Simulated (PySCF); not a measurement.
PySCF input file for CH2F, SMILES F[CH2] (connectivity only; charge and spin as stated), charge +1, multiplicity 1, CAM-B3LYP/def2-TZVPD. Coordinates come from a B3LYP-D3(BJ)/def2-TZVPD optimisation. The multiplicity is an assumed one; other spin states were not compared. The isomer is the one that the SMILES or the coordinates give; other isomers of the formula were not compared.

```python
import numpy as np
from pyscf import gto, scf, dft, lo
from pyscf.data import radii
from pyscf.prop.polarizability import rks as pol

mol = gto.M(
    atom='''
    C     0.00000000    0.00000000   -0.59329812
    F     0.00000000    0.00000000    0.63829657
    H     0.00000000    0.97571083   -1.09244021
    H     0.00000000   -0.97571084   -1.09244020
    ''',
    basis='def2-TZVPD',
    charge=1,
    spin=0,
    symmetry=True,
    max_memory=1600,
    verbose=4,
)
mf = dft.RKS(mol, xc='cam-b3lyp').density_fit(auxbasis='def2-universal-jkfit')
mf.grids.level = 3
mf.conv_tol = 1e-10
mf.max_cycle = 100
mf.kernel()
mf.analyze()

# [left out here: the lines that compute and print the populations, bond orders and multipoles]
```

Program output:

```
PySCF version 2.14.0

[INPUT] verbose = 4
[INPUT] num. atoms = 4
[INPUT] num. electrons = 16
[INPUT] charge = 1
[INPUT] spin (= nelec alpha-beta = 2S) = 0
[INPUT] symmetry True subgroup None
[INPUT] Mole.unit = angstrom
[INPUT] Symbol           X                Y                Z      unit          X                Y                Z       unit  Magmom
[INPUT]  1 C      0.000000000000   0.000000000000  -0.593298120000 AA    0.000000000000   0.000000000000  -1.121170957019 Bohr   0.0
[INPUT]  2 F      0.000000000000   0.000000000000   0.638296570000 AA    0.000000000000   0.000000000000   1.206205703549 Bohr   0.0
[INPUT]  3 H      0.000000000000   0.975710830000  -1.092440210000 AA    0.000000000000   1.843826245472  -2.064412804362 Bohr   0.0
[INPUT]  4 H      0.000000000000  -0.975710840000  -1.092440200000 AA    0.000000000000  -1.843826264369  -2.064412785465 Bohr   0.0

nuclear repulsion = 34.061507471382
point group symmetry = C2v
symmetry origin: [ 0.00000000e+00 -1.11160359e-09 -7.83686841e-17]
symmetry axis x: [1. 0. 0.]
symmetry axis y: [ 0.00000000e+00  1.00000000e+00 -1.86419605e-10]
symmetry axis z: [0.00000000e+00 1.86419605e-10 1.00000000e+00]
num. orbitals of irrep A1 = 42
num. orbitals of irrep A2 = 10
num. orbitals of irrep B1 = 19
num. orbitals of irrep B2 = 24
number of shells = 37
number of NR pGTOs = 129
number of NR cGTOs = 95
basis = def2-TZVPD
ecp = {}


[settings echo left out]
init E= -139.278750219607
HOMO (B2) = -0.401301768645906  LUMO (B1) = -0.123619011555119  gap/eV = 7.55613
cycle= 1 E= -138.673815076663  delta_E= 0.605  |g|= 0.572  |ddm|= 1.27
HOMO (B2) = -0.803751505897217  LUMO (B1) = -0.489533981855592  gap/eV = 8.55029
cycle= 2 E= -138.664309713063  delta_E= 0.00951  |g|= 0.744  |ddm|= 0.627
HOMO (B2) = -0.8193952188064  LUMO (B1) = -0.421335595077927  gap/eV = 10.83175
cycle= 3 E= -138.750259261778  delta_E= -0.0859  |g|= 0.14  |ddm|= 0.322
HOMO (B2) = -0.790504945747258  LUMO (B1) = -0.391870779319563  gap/eV = 10.84739
cycle= 4 E= -138.752908845769  delta_E= -0.00265  |g|= 0.0109  |ddm|= 0.0612
HOMO (B2) = -0.788436581103564  LUMO (B1) = -0.3884843779603  gap/eV = 10.88325
cycle= 5 E= -138.752931701038  delta_E= -2.29e-05  |g|= 0.00138  |ddm|= 0.0163
HOMO (B2) = -0.788402238122886  LUMO (B1) = -0.388288883616515  gap/eV = 10.88764
cycle= 6 E= -138.752932149099  delta_E= -4.48e-07  |g|= 0.000201  |ddm|= 0.00185
HOMO (B2) = -0.78845331930548  LUMO (B1) = -0.388351323565115  gap/eV = 10.88733
cycle= 7 E= -138.752932161708  delta_E= -1.26e-08  |g|= 3.56e-05  |ddm|= 0.000243
HOMO (B2) = -0.788450869682522  LUMO (B1) = -0.388343957124226  gap/eV = 10.88746
cycle= 8 E= -138.752932162177  delta_E= -4.69e-10  |g|= 6.77e-06  |ddm|= 4.07e-05
HOMO (B2) = -0.788451764393766  LUMO (B1) = -0.388344225918403  gap/eV = 10.88748
cycle= 9 E= -138.752932162189  delta_E= -1.17e-11  |g|= 9.38e-07  |ddm|= 7.33e-06
HOMO (B2) = -0.788451761837594  LUMO (B1) = -0.388344058386514  gap/eV = 10.88749
Extra cycle  E= -138.752932162188  delta_E= 9.38e-13  |g|= 8.6e-07  |ddm|= 1.13e-06
converged SCF energy = -138.752932162188
**** SCF Summaries ****
Total Energy =                        -138.752932162187591
Nuclear Repulsion Energy =              34.061507471382043
One-electron Energy =                 -252.481900581651814
Two-electron Energy =                   79.667460948082180
Two-electron Coulomb Energy =           95.882573252215963
DFT Exchange-Correlation Energy =      -16.215112304133786
HOMO-LUMO gap [eV] =                    10.887485168183032
Wave-function symmetry = A1
occupancy for each irrep:     A1   A2   B1   B2
                               5    0    1    2
**** MO energy ****
MO #1 (A1 #1), energy= -25.1763655519514 occ= 2
MO #2 (A1 #2), energy= -10.7656279842222 occ= 2
MO #3 (A1 #3), energy= -1.73797036473743 occ= 2
MO #4 (A1 #4), energy= -1.1224102748915 occ= 2
MO #5 (B2 #1), energy= -0.977882986829614 occ= 2
MO #6 (A1 #5), energy= -0.967380899916748 occ= 2
MO #7 (B1 #1), energy= -0.930313033907855 occ= 2
MO #8 (B2 #2), energy= -0.788451761837594 occ= 2
MO #9 (B1 #2), energy= -0.388344058386514 occ= 0
MO #10 (A1 #6), energy= -0.168478877528524 occ= 0
MO #11 (A1 #7), energy= -0.14498516596864 occ= 0
MO #12 (B2 #3), energy= -0.114342226376621 occ= 0
MO #13 (A1 #8), energy= -0.0869754801860267 occ= 0
MO #14 (B1 #3), energy= -0.0767094942511383 occ= 0
MO #15 (B2 #4), energy= -0.0422434112545144 occ= 0
MO #16 (A1 #9), energy= -0.0405150507867766 occ= 0
MO #17 (A2 #1), energy= -0.0245485918901199 occ= 0
MO #18 (B1 #4), energy= 0.0110236423136614 occ= 0
MO #19 (A1 #10), energy= 0.0552129000434641 occ= 0
MO #20 (A1 #11), energy= 0.0655937051140725 occ= 0
MO #21 (B2 #5), energy= 0.0820229300084603 occ= 0
MO #22 (B2 #6), energy= 0.0973055304788912 occ= 0
MO #23 (A1 #12), energy= 0.10586714820793 occ= 0
MO #24 (A1 #13), energy= 0.128577919581993 occ= 0
MO #25 (B1 #5), energy= 0.13146438663287 occ= 0
MO #26 (A2 #2), energy= 0.140862560697963 occ= 0
MO #27 (B2 #7), energy= 0.187422767236807 occ= 0
MO #28 (B1 #6), energy= 0.189195819555 occ= 0
MO #29 (A1 #14), energy= 0.217215012615393 occ= 0
MO #30 (A1 #15), energy= 0.236059634521856 occ= 0
MO #31 (B2 #8), energy= 0.24154301649236 occ= 0
MO #32 (A1 #16), energy= 0.270543474219338 occ= 0
MO #33 (B1 #7), energy= 0.393090203613438 occ= 0
MO #34 (B2 #9), energy= 0.404626338058029 occ= 0
MO #35 (A2 #3), energy= 0.44630239788036 occ= 0
MO #36 (A1 #17), energy= 0.454421307868888 occ= 0
MO #37 (A1 #18), energy= 0.468343356017794 occ= 0
MO #38 (B2 #10), energy= 0.525414824029528 occ= 0
MO #39 (A1 #19), energy= 0.526589991673124 occ= 0
MO #40 (A2 #4), energy= 0.54186163451924 occ= 0
MO #41 (B1 #8), energy= 0.608439354724509 occ= 0
MO #42 (B2 #11), energy= 0.755739086990411 occ= 0
MO #43 (A1 #20), energy= 0.768365191985662 occ= 0
MO #44 (A1 #21), energy= 0.802056798190094 occ= 0
MO #45 (B1 #9), energy= 0.811856381130268 occ= 0
MO #46 (A1 #22), energy= 0.866469442678945 occ= 0
MO #47 (B2 #12), energy= 0.884098151589714 occ= 0
MO #48 (A1 #23), energy= 1.00427917004825 occ= 0
MO #49 (B1 #10), energy= 1.2670264233313 occ= 0
MO #50 (A1 #24), energy= 1.37613315037272 occ= 0
MO #51 (B2 #13), energy= 1.49419249794161 occ= 0
MO #52 (B2 #14), energy= 1.55887442105224 occ= 0
MO #53 (B1 #11), energy= 1.57061769575569 occ= 0
MO #54 (A2 #5), energy= 1.64255087769598 occ= 0
MO #55 (A1 #25), energy= 1.77805547814444 occ= 0
MO #56 (A1 #26), energy= 1.89889789682983 occ= 0
MO #57 (B1 #12), energy= 1.93446221180903 occ= 0
MO #58 (A1 #27), energy= 2.0069335300435 occ= 0
MO #59 (B2 #15), energy= 2.05449389671177 occ= 0
MO #60 (A2 #6), energy= 2.06516415656586 occ= 0
MO #61 (A1 #28), energy= 2.3113298734836 occ= 0
MO #62 (A1 #29), energy= 2.34549405744836 occ= 0
MO #63 (B2 #16), energy= 2.37821409339297 occ= 0
MO #64 (A1 #30), energy= 2.47223766963058 occ= 0
MO #65 (B2 #17), energy= 2.57384093974 occ= 0
MO #66 (A2 #7), energy= 2.71686171859854 occ= 0
MO #67 (B1 #13), energy= 2.81563284466816 occ= 0
MO #68 (B1 #14), energy= 2.84993617427623 occ= 0
MO #69 (A2 #8), energy= 2.8617674903259 occ= 0
MO #70 (A1 #31), energy= 2.88532037187577 occ= 0
MO #71 (B1 #15), energy= 2.97998363734703 occ= 0
MO #72 (B2 #18), energy= 2.98296108801409 occ= 0
MO #73 (A1 #32), energy= 3.11590166523445 occ= 0
MO #74 (B2 #19), energy= 3.17056320667929 occ= 0
MO #75 (A1 #33), energy= 3.46822245445296 occ= 0
MO #76 (B1 #16), energy= 3.59242704406809 occ= 0
MO #77 (B2 #20), energy= 3.67374927017062 occ= 0
MO #78 (A1 #34), energy= 3.79120427929546 occ= 0
MO #79 (B2 #21), energy= 3.92837702427648 occ= 0
MO #80 (A1 #35), energy= 4.21748959324654 occ= 0
MO #81 (A1 #36), energy= 4.94153235431542 occ= 0
MO #82 (B1 #17), energy= 6.55913677311856 occ= 0
MO #83 (B2 #22), energy= 6.56350357682577 occ= 0
MO #84 (A2 #9), energy= 6.72780356748019 occ= 0
MO #85 (A1 #37), energy= 6.790497413626 occ= 0
MO #86 (B1 #18), energy= 7.10723610105534 occ= 0
MO #87 (B2 #23), energy= 7.20252573728885 occ= 0
MO #88 (A1 #38), energy= 7.26928680263847 occ= 0
MO #89 (A2 #10), energy= 8.19252498484113 occ= 0
MO #90 (A1 #39), energy= 8.2114814663059 occ= 0
MO #91 (B1 #19), energy= 8.5243281172347 occ= 0
MO #92 (B2 #24), energy= 8.56810991458918 occ= 0
MO #93 (A1 #40), energy= 8.93219647887555 occ= 0
MO #94 (A1 #41), energy= 22.1598635641981 occ= 0
MO #95 (A1 #42), energy= 56.8627836765592 occ= 0
 ** Mulliken pop on meta-lowdin orthogonal AOs  **
 ** Mulliken pop  **
pop of  0 C 1s            1.99990
pop of  0 C 2s            1.09484
pop of  0 C 3s            0.00805
pop of  0 C 4s            0.00160
pop of  0 C 5s            0.00021
pop of  0 C 6s            0.00003
pop of  0 C 2px           0.32182
pop of  0 C 2py           1.24674
pop of  0 C 2pz           0.76101
pop of  0 C 3px           0.00424
pop of  0 C 3py           0.01057
pop of  0 C 3pz           0.01396
pop of  0 C 4px           0.00018
pop of  0 C 4py           0.00129
pop of  0 C 4pz           0.00254
pop of  0 C 3dxy          0.00000
pop of  0 C 3dyz          0.00530
pop of  0 C 3dz^2         0.00306
pop of  0 C 3dxz          0.00308
pop of  0 C 3dx2-y2       0.00289
pop of  0 C 4dxy          0.00000
pop of  0 C 4dyz          0.00115
pop of  0 C 4dz^2         0.00009
pop of  0 C 4dxz          0.00062
pop of  0 C 4dx2-y2       0.00013
pop of  0 C 5dxy          0.00000
pop of  0 C 5dyz          0.00058
pop of  0 C 5dz^2         0.00033
pop of  0 C 5dxz          0.00069
pop of  0 C 5dx2-y2       0.00035
pop of  0 C 4f-3          0.00071
pop of  0 C 4f-2          0.00000
pop of  0 C 4f-1          0.00040
pop of  0 C 4f+0          0.00112
pop of  0 C 4f+1          0.00039
pop of  0 C 4f+2          0.00088
pop of  0 C 4f+3          0.00002
pop of  1 F 1s            1.99996
pop of  1 F 2s            1.77734
pop of  1 F 3s            0.00341
pop of  1 F 4s            0.00047
pop of  1 F 5s            0.00039
pop of  1 F 6s            0.00055
pop of  1 F 2px           1.65884
pop of  1 F 2py           1.94513
pop of  1 F 2pz           1.55025
pop of  1 F 3px           0.00314
pop of  1 F 3py           0.00855
pop of  1 F 3pz           0.00282
pop of  1 F 4px           0.00053
pop of  1 F 4py           0.00031
pop of  1 F 4pz           0.00035
pop of  1 F 5px           0.00012
pop of  1 F 5py           0.00007
pop of  1 F 5pz           0.00132
pop of  1 F 3dxy          0.00000
pop of  1 F 3dyz          0.00249
pop of  1 F 3dz^2         0.00947
pop of  1 F 3dxz          0.00364
pop of  1 F 3dx2-y2       0.00001
pop of  1 F 4dxy          0.00000
pop of  1 F 4dyz          0.00050
pop of  1 F 4dz^2         0.00244
pop of  1 F 4dxz          0.00032
pop of  1 F 4dx2-y2       0.00001
pop of  1 F 5dxy          0.00000
pop of  1 F 5dyz          0.00011
pop of  1 F 5dz^2         0.00035
pop of  1 F 5dxz          0.00006
pop of  1 F 5dx2-y2       0.00002
pop of  1 F 4f-3          0.00000
pop of  1 F 4f-2          0.00000
pop of  1 F 4f-1          0.00011
pop of  1 F 4f+0          0.00048
pop of  1 F 4f+1          0.00015
pop of  1 F 4f+2          0.00000
pop of  1 F 4f+3          0.00000
pop of  2 H 1s            0.74481
pop of  2 H 2s            0.01076
pop of  2 H 3s            0.00534
pop of  2 H 2px           0.00034
pop of  2 H 2py           0.00209
pop of  2 H 2pz           0.00188
pop of  2 H 3px           0.00074
pop of  2 H 3py           0.00107
pop of  2 H 3pz           0.00173
pop of  3 H 1s            0.74481
pop of  3 H 2s            0.01076
pop of  3 H 3s            0.00534
pop of  3 H 2px           0.00034
pop of  3 H 2py           0.00209
pop of  3 H 2pz           0.00188
pop of  3 H 3px           0.00074
pop of  3 H 3py           0.00107
pop of  3 H 3pz           0.00173
 [note: PySCF takes these on meta-Lowdin orbitals]
 ** Mulliken atomic charges  **
charge of    0C =      0.51123
charge of    1F =      0.02628
charge of    2H =      0.23124
charge of    3H =      0.23124

WARN: System has nonzero charge 1; the dipole moment is origin-dependent.
Location of origin: [0. 0. 0.]

Dipole moment(X, Y, Z, Debye):  0.00000, -0.00000, -3.19928
Mulliken charges [0.2185 0.0502 0.3656 0.3656] spin [0. 0. 0. 0.]
lowdin charges [0.3629 0.3047 0.1662 0.1662] spin [0. 0. 0. 0.]
meta_lowdin charges [0.5112 0.0263 0.2312 0.2312] spin [0. 0. 0. 0.]
IAO charges [ 0.4592 -0.0029  0.2718  0.2718] spin [0. 0. 0. 0.]
bond order C1-F2: Mayer 1.402, Wiberg (Lowdin) 2.629
bond order C1-H3: Mayer 0.834, Wiberg (Lowdin) 0.843
bond order F2-H3: Mayer 0.014, Wiberg (Lowdin) 0.207
bond order C1-H4: Mayer 0.834, Wiberg (Lowdin) 0.843
bond order F2-H4: Mayer 0.014, Wiberg (Lowdin) 0.207
bond order H3-H4: Mayer 0.015, Wiberg (Lowdin) 0.103
dipole / D [ 0.     -0.     -3.1993] traceless quadrupole (Buckingham) / D A [[-2.2194  0.      0.    ]
 [ 0.      0.2098  0.    ]
 [ 0.      0.      2.0096]]
ESP charges [0.4989 0.0986 0.2012 0.2012]
Isotropic polarizability 10.5398608289
Polarizability anisotropy 4.15574265127
```

Self-consistency was reached.

Cost: about 9 core-seconds (a rough figure).
